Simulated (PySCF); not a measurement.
Isomers of C5H11O2PS, mass 166.022 u with the commonest isotopes. Method: PBE0/pcSseg-1 in PySCF (dipole) on a GFN2-xTB geometry, gas phase. One conformer each, none proved a minimum here; rigid rotors.

Task: Order these by rotational constant A, largest first.
A. `[O:1]=[P:2]1([CH2:3][OH:4])[CH2:5][CH2:6][S:7][CH2:8][CH2:9]1` with O1–P2–C3–O4 -49°, P2–C3–O4–H 47°, O1–P2–C5–C6 63°, P2–C5–C6–S7 69°, C5–C6–S7–C8 -67°, C6–S7–C8–C9 67°
B. `[OH:1][CH2:2][P:3]1(=[S:4])[CH2:5][CH2:6][O:7][CH2:8][CH2:9]1` with H–O1–C2–P3 -52°, O1–C2–P3–S4 54°, C2–P3–C5–C6 -164°, P3–C5–C6–O7 63°, C5–C6–O7–C8 -70°, C6–O7–C8–C9 70°
C. `[CH3:1][O:2][C:3](=[O:4])[P:5]([CH3:6])[CH2:7][S:8][CH3:9]` with C1–O2–C3–O4 1°, O2–C3–P5–C6 -63°, C3–P5–C7–S8 167°, P5–C7–S8–C9 170°

Result: C (2840 MHz), A (2407 MHz), B (1812 MHz).

Task: Order these by dipole moment, smallest first.
A. `[OH:1][CH2:2][P:3]1(=[S:4])[CH2:5][CH2:6][O:7][CH2:8][CH2:9]1` with H–O1–C2–P3 -52°, O1–C2–P3–S4 54°, C2–P3–C5–C6 -164°, P3–C5–C6–O7 63°, C5–C6–O7–C8 -70°, C6–O7–C8–C9 70°
B. `[O:1]=[P:2]1([CH2:3][OH:4])[CH2:5][CH2:6][S:7][CH2:8][CH2:9]1` with O1–P2–C3–O4 -49°, P2–C3–O4–H 47°, O1–P2–C5–C6 63°, P2–C5–C6–S7 69°, C5–C6–S7–C8 -67°, C6–S7–C8–C9 67°
C. `[CH3:1][O:2][C:3](=[O:4])[P:5]([CH3:6])[CH2:7][S:8][CH3:9]` with C1–O2–C3–O4 1°, O2–C3–P5–C6 -63°, C3–P5–C7–S8 167°, P5–C7–S8–C9 170°

Result: C (1.91 D), B (2.30 D), A (2.95 D).

Task: Order these by rotational constant B, smallest first.
A. `[OH:1][CH2:2][P:3]1(=[S:4])[CH2:5][CH2:6][O:7][CH2:8][CH2:9]1` with H–O1–C2–P3 -52°, O1–C2–P3–S4 54°, C2–P3–C5–C6 -164°, P3–C5–C6–O7 63°, C5–C6–O7–C8 -70°, C6–O7–C8–C9 70°
B. `[O:1]=[P:2]1([CH2:3][OH:4])[CH2:5][CH2:6][S:7][CH2:8][CH2:9]1` with O1–P2–C3–O4 -49°, P2–C3–O4–H 47°, O1–P2–C5–C6 63°, P2–C5–C6–S7 69°, C5–C6–S7–C8 -67°, C6–S7–C8–C9 67°
C. `[CH3:1][O:2][C:3](=[O:4])[P:5]([CH3:6])[CH2:7][S:8][CH3:9]` with C1–O2–C3–O4 1°, O2–C3–P5–C6 -63°, C3–P5–C7–S8 167°, P5–C7–S8–C9 170°

Result: C (537.9 MHz), B (785.7 MHz), A (880.2 MHz).

| SMILES | point group | Ia (u·Å²) | Ib (u·Å²) | Ic (u·Å²) | κ | μa (D) | μb (D) | μc (D) |
| --- | --- | --- | --- | --- | --- | --- | --- | --- |
| OCP1(=S)CCOCC1 | C1 | 278.91 | 574.14 | 624.43 | -0.86 | 1.24 | 2.14 | 1.61 |
| COC(=O)P(C)CSC | C1 | 177.94 | 939.62 | 1054.27 | -0.95 | 1.27 | 0.23 | 1.40 |
| O=P1(CO)CCSCC1 | C1 | 209.97 | 643.22 | 708.21 | -0.91 | 0.50 | 0.85 | 2.08 |

Run times: 3 timed runs behind this (PBE0/pcSseg-1 NMR shielding; inputs of 20 atoms) took 54 s to 2.7 min of wall time each, on one thread of Arm Neoverse N1 or Arm Neoverse V2 (where recorded). Some hosts were shared with other jobs.
